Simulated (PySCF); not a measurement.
## BAsH4O2

BAsH4O2 is a small molecule, neutral, singlet. The structure, one conformer, was relaxed in the gas phase by PBE0-D3(BJ)/def2-SVP. No frequency run checks that it is a minimum.

SMILES: OB(O)[AsH2]

```xyz
8

O    -0.514   -1.432    0.311
B    -0.385   -0.170   -0.182
O    -0.966    0.132   -1.365
As    0.543    1.379    0.809
H    -0.050   -1.576    1.140
H    -1.414   -0.634   -1.746
H     1.524    0.480    1.558
H     1.522    1.638   -0.326
```
Atoms count from 1 in this order.

Shieldings: GIAO PBE0/pcSseg-2. Shifts are against computed references at the same level: H TMS (σ 31.24 ppm). Core levels by delta-SCF with SCAN, pcX-2 on the ionised atom and pcseg-1 elsewhere, spin-free X2C; from the vacuum level, for chosen atoms.

(1) Give the NMR and core-level values of the distinct atoms.

(2) By CAM-B3LYP/def2-SVPD (TDDFT singlets, Tamm-Dancoff triplets, ionisation by delta-SCF), where does absorption start, and what does vertical ionisation take?

Answers

(1) 
| atoms | bonded to | σ (ppm) | δ (ppm) | core level (eV) |
| --- | --- | --- | --- | --- |
| O1 | 1 B + 1 H | 168.9 | - | 1s 539.37 |
| B2 | 1 As + 2 O | 62.4 | - | 1s 197.48 |
| O3 | 1 B + 1 H | 195.3 | - | 1s 539.25 |
| As4 | 1 B + 2 H | 1912.8 | - | - |
| H5 | 1 O | 27.01 | 4.24 | - |
| H6 | 1 O | 27.17 | 4.08 | - |
| H7 | 1 As | 29.63 | 1.61 | - |
| H8 | 1 As | 28.81 | 2.43 | - |

Values are those of this one static structure; atoms that internal rotation interchanges would show their mean in an NMR spectrum.

(2) The lowest singlet lies at 6.01 eV (f 0.032), the strongest of the first 6 at 7.08 eV (f 0.181), the lowest triplet at 5.41 eV; vertical ionisation takes 9.70 eV.

Shieldings and excitations lack spin-orbit coupling, which matters at and next to atoms heavier than Zn.

Timing: 3 timed runs behind this (inputs of 8 atoms) took 16 to 25 s of wall time each, on one thread of Arm Neoverse V1. For example: TDDFT CAM-B3LYP/def2-SVPD, 25 s; PBE0/pcSseg-2 NMR shielding, 25 s. The times give a sense of scale, and aren't a controlled comparison. The hosts were shared, so the times are rough.
